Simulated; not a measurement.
Bh V, 103 electrons, occupied as [Rn] 5f14 6d3.

All-electron calculation, Dirac Kohn-Sham, PBE, spin-unpolarised, spherical densities, finite nucleus; open shells are shared between the two j in proportion to 2j + 1; Fermi nuclear charge, rms radius 5.97 fm (estimated from 0.836 A^(1/3) + 0.57 fm). Program: a radial shooting solver on a logarithmic mesh with Libxc functionals.

Energy parts (eV):
part                       energy
total                 -1137145.39
kinetic                1547193.45
electron-nucleus      -3074657.66
Hartree                 407717.69
exchange-correlation    -17398.87

Orbitals (lengths in bohr, moments of r in powers of bohr; <r^-3> diverges for s and p1/2):
orbital,occ.,eigenvalue (eV),<r>,<r^-3>,<r^4>,small-component weight
1s1/2,2,-169289.1,0.01070,-,8.338e-08,1.83e-01
2s1/2,2,-33675.08,0.04394,-,0.00001033,4.47e-02
2p1/2,2,-32734.94,0.03454,-,5.528e-06,4.52e-02
2p3/2,4,-24344.47,0.04705,62090,0.00001446,3.52e-02
3s1/2,2,-8928.584,0.1157,-,0.0003693,1.56e-02
3p1/2,2,-8476.464,0.1074,-,0.0003015,1.57e-02
3p3/2,4,-6469.318,0.1297,16500,0.0006033,1.27e-02
3d3/2,4,-5760.327,0.1108,2980,0.0003669,1.26e-02
3d5/2,6,-5398.017,0.1171,2063,0.0004401,1.20e-02
4s1/2,2,-2506.630,0.2487,-,0.007020,6.00e-03
4p1/2,2,-2289.326,0.2446,-,0.006841,5.92e-03
4p3/2,4,-1728.279,0.2859,4727,0.01249,4.79e-03
4d3/2,4,-1388.399,0.2780,827.3,0.01207,4.56e-03
4d5/2,6,-1293.525,0.2894,553.5,0.01403,4.32e-03
4f5/2,6,-846.2475,0.2696,148.0,0.01203,3.97e-03
4f7/2,8,-818.9003,0.2749,135.2,0.01291,3.87e-03
5s1/2,2,-645.4255,0.4974,-,0.1067,2.20e-03
5p1/2,2,-551.2158,0.5080,-,0.1190,2.09e-03
5p3/2,4,-397.0594,0.5919,1290,0.2190,1.64e-03
5d3/2,4,-259.5755,0.6344,199.6,0.3086,1.40e-03
5d5/2,6,-237.2402,0.6612,130.5,0.3646,1.31e-03
6s1/2,2,-138.3351,1.052,-,2.154,5.91e-04
6p1/2,2,-107.0611,1.139,-,3.047,5.03e-04
5f5/2,6,-79.7081,0.8179,23.17,1.098,8.60e-04
6p3/2,4,-78.7092,1.372,222.7,6.427,3.47e-04
5f7/2,8,-75.6025,0.8391,20.66,1.228,8.22e-04
6d3/2,1.2,-43.5607,1.773,21.78,19.45,2.00e-04
6d5/2,1.8,-41.1782,1.861,13.83,23.47,1.81e-04

The highest occupied level is 6d5/2 at -41.178 eV. The density falls to 0.001 e/bohr^3 at r = 3.42 bohr.

The run behind this took 0.27 s on one thread (processor not recorded).
